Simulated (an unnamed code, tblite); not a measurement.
Species of one formula, C2H11B5 (singlet), each relaxed with PBE-D4/def2-SVP in the unnamed code.

The xTB rows come from tblite. LC-ωPBE has ω = 0.4 bohr⁻¹. B3LYP takes the VWN-RPA correlation. Correlated methods freeze 7 core orbitals.

Other spin states weren't relaxed.

A: nido-2-CB5H9 (Me for H, site c on C) (C2H11B5)

B: nido-2-CB5H9 (Me for H, site b on B) (C₂H₁₁B₅)

Problem. Estimate their order by electronic energy at ωB97X-V/def2-TZVP, counted from the lowest.

Solution. B (0.00) < A (0.31), in eV.

Problem. Do the other levels pick the same lowest one?

Solution. Not GFN2-xTB. Energies above each level's lowest (eV):

```csv
level,A,B
GFN1-xTB,0.65,0.00
GFN2-xTB,0.00,0.32
HF/STO-3G,0.26,0.00
HF/def2-SVP,0.34,0.00
HF/def2-TZVP,0.34,0.00
PBE-D4/def2-SVP,0.32,0.00
PBE-D4/def2-TZVP,0.31,0.00
r2SCAN-D4/def2-TZVP,0.33,0.00
B3LYP-D4/def2-TZVP,0.32,0.00
PBE0-D4/def2-SVP,0.33,0.00
PBE0-D4/def2-TZVP,0.32,0.00
LC-ωPBE/def2-TZVP,0.33,0.00
ωB97X-V/def2-TZVP,0.31,0.00
MP2/def2-SVP,0.32,0.00
MP2/def2-TZVP,0.31,0.00
CCSD/def2-SVP,0.33,0.00
CCSD(T)/def2-SVP,0.32,0.00
```
Point groups (tolerance 0.1 Å): A Cs, B not assigned.

Cost (inputs of 18 atoms), wall time on Arm Neoverse V1: CCSD(T)/def2-SVP single point in the unnamed code (2 runs), 30 s each on 4 threads. The hosts were shared, and the unnamed code was a development build.
